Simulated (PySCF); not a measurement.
Structure with atom numbers: `[CH:1]#[C:2][C:3]1=[C:4]([F:5])[C:6](=[O:7])[CH2:8][CH2:9][C@H:10]1[F:11]` (H(Xn): hydrogen on atom n). Ha(C8), Ha(C9) are cis to F11 on the ring; Hb(C8), Hb(C9) are trans to F11 on the ring.

Calculated, not measured (PySCF): coordinates at the GFN2-xTB level, σ from GIAO-PBE0/pcSseg-1. One computed conformer, non-relativistic, gas phase.

References, each an isolated molecule treated in the same way: ¹³C (186.93 ppm) and ¹H (31.72 ppm) vs TMS; ¹⁹F (170.95 ppm) vs CFCl3; ¹⁷O (336.08 ppm) against H2O.

```json
{"atoms": "C8", "nucleus": "¹³C", "count": "1", "δ (ppm)": "37.7"}
{"atoms": "Ha(C8)", "nucleus": "¹H", "count": "1", "δ (ppm)": "3.16"}
{"atoms": "Hb(C9)", "nucleus": "¹H", "count": "1", "δ (ppm)": "1.96"}
{"atoms": "C4", "nucleus": "¹³C", "count": "1", "δ (ppm)": "170.9"}
{"atoms": "C9", "nucleus": "¹³C", "count": "1", "δ (ppm)": "33.9"}
{"atoms": "C6", "nucleus": "¹³C", "count": "1", "δ (ppm)": "194.4"}
{"atoms": "C10", "nucleus": "¹³C", "count": "1", "δ (ppm)": "?"}
{"atoms": "H(C1)", "nucleus": "¹H", "count": "1", "δ (ppm)": "3.94"}
{"atoms": "F11", "nucleus": "¹⁹F", "count": "1", "δ (ppm)": "?"}
{"atoms": "Hb(C8)", "nucleus": "¹H", "count": "1", "δ (ppm)": "2.54"}
{"atoms": "Ha(C9)", "nucleus": "¹H", "count": "1", "δ (ppm)": "2.36"}
{"atoms": "C1", "nucleus": "¹³C", "count": "1", "δ (ppm)": "?"}
{"atoms": "F5", "nucleus": "¹⁹F", "count": "1", "δ (ppm)": "-112.3"}
{"atoms": "C2", "nucleus": "¹³C", "count": "1", "δ (ppm)": "?"}
{"atoms": "H(C10)", "nucleus": "¹H", "count": "1", "δ (ppm)": "?"}
{"atoms": "C3", "nucleus": "¹³C", "count": "1", "δ (ppm)": "121.7"}
{"atoms": "O7", "nucleus": "¹⁷O", "count": "1", "δ (ppm)": "693.2"}
```

Estimate the values marked ?.

Answers


- C1: 109.7 ppm, terminal alkyne carbon
- C10: 92.4 ppm, allylic sp3 CH bonded to F; pulled downfield by the heteroatom
- C2: 81.8 ppm, alkyne carbon; the triple bond shields along its axis, which puts it between sp3 and sp2 carbons
- H(C10): 5.39 ppm, hydrogen on an allylic sp3 CH bonded to F; its carbon carries F, hence the downfield position
- F11: -209.4 ppm, fluorine on an sp3 carbon

Shifts are as computed. Against solution values, carbons near 30 ppm lie about +3 ppm off and those near 130 ppm about +5 ppm. Of 1211 compounds with measured shifts, 218 miss one by over three times the rms of a fit or turn the order of signals round; such compounds aren't used in these exercises. Unscaled 19F shifts against computed CFCl3 carry errors that often reach 10 to 50 ppm. Unscaled 17O shifts of doubly bonded oxygen tend to come out too high, by tens of ppm or more. Experimental scales use liquid or dissolved standards, which lie at an offset from isolated H2O (liquid H2O: subtract about 36 ppm).

The PBE0/pcSseg-1 NMR shielding run behind this (17 atoms in its input) needed 76 s of wall time on one thread (processor not recorded).
